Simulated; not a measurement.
Breaking the Si3–H4 bond in H4PbSi (SMILES [SiH3][PbH]) (multiplicity 1 held, fragments rigid). Energies count from the point at 1.489 Å.
Geometry at that point (charge 0, multiplicity 1):
```json
[
 {"atom": "Pb", "x (Å)": "0.0126", "y (Å)": "0.3548", "z (Å)": "0.3307"},
 {"atom": "H", "x (Å)": "-0.4305", "y (Å)": "1.4750", "z (Å)": "-1.0801"},
 {"atom": "Si", "x (Å)": "-0.0332", "y (Å)": "-1.7270", "z (Å)": "-1.4655"},
 {"atom": "H", "x (Å)": "0.9531", "y (Å)": "-1.4987", "z (Å)": "-2.5576"},
 {"atom": "H", "x (Å)": "-1.3757", "y (Å)": "-1.8428", "z (Å)": "-2.0994"},
 {"atom": "H", "x (Å)": "0.2809", "y (Å)": "-3.0511", "z (Å)": "-0.8638"}
]
```

R- and RO- levels are restricted; in cc, def2 and unpolarised 6-31G sets they are followed outwards from rest. Active spaces are followed from a long bond inwards. Curves can end on different states.

Correlated levels freeze the cores. Filled d and f shells under p-block atoms count as core.

The values were computed with an electronic-structure code. Each number belongs to the level named beside it. In def2 rows elements past Kr take small-core potentials, without spin–orbit coupling.

R-PBE/def2-TZVPP gives 104.87 kcal/mol for the energy at R = 4.765 Å.

Question: How do the other levels lie against it? Give each less PBE: R-r2SCAN/def2-TZVPP, R-B3LYP/def2-TZVPP, R-wB97X-V/def2-TZVPP, R-MP2/def2-TZVPP, R-CCSD(T)/def2-TZVPP, SC-NEVPT2 on CASSCF(2,2)/def2-TZVPP, FIC-MRCISD+Q on CASSCF(2,2)/def2-TZVPP.

Answer: R-r2SCAN/def2-TZVPP 8.71; R-B3LYP/def2-TZVPP 10.37; R-wB97X-V/def2-TZVPP 40.63; R-MP2/def2-TZVPP 15.10; R-CCSD(T)/def2-TZVPP -36.82; SC-NEVPT2 on CASSCF(2,2)/def2-TZVPP -21.85; FIC-MRCISD+Q on CASSCF(2,2)/def2-TZVPP -18.15 kcal/mol. 4 of 7 lie above PBE; the widest gap is to R-wB97X-V/def2-TZVPP. At this distance coupled cluster on a closed-shell reference breaks down: the R-CCSD(T) value, well below both multireference levels, is a failure of the method and not the bond's true energy.

Doubts at one or more of the structures used: a restricted determinant that unrestricted orbitals would lower (R-PBE/def2-TZVPP, R-r2SCAN/def2-TZVPP, R-B3LYP/def2-TZVPP, R-wB97X-V/def2-TZVPP, R-MP2/def2-TZVPP, R-CCSD(T)/def2-TZVPP); other coupled-cluster roots lie near (R-CCSD(T)/def2-TZVPP); T1 above 0.05 (R-CCSD(T)/def2-TZVPP).
